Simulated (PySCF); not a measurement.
One of the candidates below gave these computed data.

All candidates are C7H12.

- Rotational structure: rotational constants A, B, C: 4.159, 2.185, 2.081 GHz [GFN2-xTB]
- Dipole: 0.16 D [PBE0/pcSseg-1]
- 13C NMR: chemical shifts (computed TMS as zero) by class: 141.0 (1 C), 139.0 (1 C), 49.7 (1 C), 38.0 (1 C), 30.9 (1 C), 29.3 (1 C), 8.8 (1 C) ppm [GIAO PBE0/pcSseg-1]
- 1H NMR: chemical shifts (computed TMS as zero) by class: 5.95 (1 H), 5.67 (1 H), 3.12 (1 H), 2.51 (1 H), 2.48 (1 H), 2.16 (1 H), 1.53 (1 H), 1.52 (1 H), 1.44 (1 H), 0.81 (3 H) ppm [GIAO PBE0/pcSseg-1]

Electronic properties: PySCF, gas phase, density fitting. Levels stand in brackets. The structure is a single GFN2-xTB conformer in the gas phase; no vibrational or solvent corrections. NMR classes are plain means over equivalent atoms (diastereotopic ones count apart unless rotation or inversion swaps them), as if these changed places fast.

Question: Which candidate is it?
A. `C#CCCC(C)C`
B. `C=C(CC)C1CC1`
C. `C=C=CC(C)(C)C`
D. `C=CCC=C(C)C`
E. `CC[C@@H]1C=CCC1`

Answer: E. It is `CC[C@@H]1C=CCC1`. Numbering: `[CH3:1][CH2:2][C@@H:3]1[CH:4]=[CH:5][CH2:6][CH2:7]1`. Its formula, C7H12, gives 2 degrees of unsaturation: 1 ring and 1 π bond in the structure found. 7 carbons fall into 7 classes; from least to most shielded: alkene CH carbon [C4] (141.0 ppm), alkene CH carbon [C5] (139.0 ppm), allylic carbon [C3] (49.7 ppm), allylic carbon [C6] (38.0 ppm), chain CH2 carbon [C2] (30.9 ppm), ring CH2 carbon [C7] (29.3 ppm), methyl carbon [C1] (8.8 ppm). Hydrogen classes from least to most shielded: 1 H on an alkene CH carbon, C5 (5.95 ppm), 1 H on an alkene CH carbon, C4 (5.67 ppm), 1 H on an allylic carbon, C3 (3.12 ppm), 1 H on an allylic carbon, C6 (2.51 ppm), 1 H on an allylic carbon, C6 (2.48 ppm), 1 H on a ring CH2 carbon, C7 (2.16 ppm), 1 H on a ring CH2 carbon, C7 (1.53 ppm), 1 H on a chain CH2 carbon, C2 (1.52 ppm), 1 H on a chain CH2 carbon, C2 (1.44 ppm), 3 H on a methyl carbon, C1 (0.81 ppm). By its constants the optimised geometry is an asymmetric top.

The others, at the same levels:
- `C#CCCC(C)C` fails: it has 6 carbon classes against 7; its computed 13C shifts are 88.8 (1 C), 75.7 (1 C), 41.0 (1 C), 28.4 (1 C), 23.9 (2 C), 18.4 (1 C) ppm, 1H shifts are 2.41 (2 H), 2.11 (1 H), 1.36 (1 H), 1.26 (2 H), 0.95 (6 H) ppm and smallest rotational constant is 1.431 GHz (against 2.081 GHz).
- `C=CCC=C(C)C` fails: its computed 13C shifts are 147.0 (1 C), 139.4 (1 C), 130.6 (1 C), 120.3 (1 C), 39.8 (1 C), 29.1 (1 C), 19.3 (1 C) ppm, 1H shifts are 5.86 (1 H), 5.39 (1 H), 5.34 (1 H), 5.18 (1 H), 2.89 (2 H), 1.80 (3 H), 1.77 (3 H) ppm and rotational constant A is 6.011 GHz (against 4.159 GHz).
- `C=C=CC(C)(C)C` fails: it has 5 carbon classes against 7; its computed 13C shifts are 218.2 (1 C), 107.9 (1 C), 80.4 (1 C), 33.8 (1 C), 31.8 (3 C) ppm, 1H shifts are 5.40 (1 H), 4.98 (2 H), 1.09 (9 H) ppm and rotational constant A is 4.394 GHz (against 4.159 GHz).
- `C=C(CC)C1CC1` fails: it has 6 carbon classes against 7; its computed 13C shifts are 164.5 (1 C), 102.4 (1 C), 35.4 (1 C), 17.9 (1 C), 15.3 (2 C), 12.9 (1 C) ppm, 1H shifts are 4.72 (1 H), 4.43 (1 H), 2.35 (2 H), 1.18 (3 H), 0.93 (1 H), 0.88 (2 H), 0.49 (2 H) ppm and rotational constant A is 6.345 GHz (against 4.159 GHz).

Each candidate is one conformer, not necessarily the lowest. Dipoles, sizes and rotational constants follow the conformer. The torsions of the flexible species, by atom-mapped SMILES:
- `[CH:1]#[C:2][CH2:3][CH2:4][CH:5]([CH3:6])[CH3:7]`: C2–C3–C4–C5 59°, C3–C4–C5–C6 -173°
- `[CH2:1]=[CH:2][CH2:3][CH:4]=[C:5]([CH3:6])[CH3:7]`: C1–C2–C3–C4 -117°, C2–C3–C4–C5 -108°
- `[CH2:1]=[C:2]=[CH:3][C:4]([CH3:5])([CH3:6])[CH3:7]`: C2–C3–C4–C5 -120°
- `[CH2:1]=[C:2]([CH2:3][CH3:4])[CH:5]1[CH2:6][CH2:7]1`: C1–C2–C3–C4 0°, C1–C2–C5–C6 -35°

The conformers of `CC[C@@H]1C=CCC1` aren't listed.

Run times: 8 timed runs behind this (inputs of 19 atoms) took 24 to 61 s of wall time each (median 44 s), on one thread of Arm Neoverse N1 or Arm Neoverse V2 (where recorded). Some hosts were shared, so the times are rough.
